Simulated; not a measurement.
Q: The francium ion Fr4+, [Hg] 6p3. Method: non-relativistic Kohn-Sham, LDA (Slater exchange, Perdew-Wang correlation), spin-polarised, spherical densities, point nucleus; computed with a radial shooting solver on a logarithmic mesh with Libxc functionals. Every spin shell is full or empty, so the densities are truly spherical. Functionals are evaluated on that one density, not self-consistently. Rank these orbital-free kinetic functionals by their error against the exact value of the orbitals, and give that value: Thomas-Fermi, von Weizsacker, TF + vW, TF + vW/9, TF + vW/5, LC94, APBEK, revAPBEK, Perdew 92, Thakkar, Pearson, LKT, DePristo-Kress, Ernzerhof.

A: Exact: 22460.1 hartree. From best to worst, with 100 (|E| - |E exact|)/|E exact| (equal figures are ties): LC94 +0.04, APBEK +0.06, DePristo-Kress -0.19, revAPBEK +0.19, Ernzerhof -0.46, Perdew 92 -0.65, TF + vW/9 -0.66, Thakkar -0.79, Pearson -0.80, TF + vW/5 +2.40, Thomas-Fermi -4.48, LKT +15.42, TF + vW +29.92, von Weizsacker -65.60.

Time and hardware: the run behind this needed 0.28 s of wall time on one thread of Arm Neoverse V2. The host was shared with other jobs, which can slow a run.
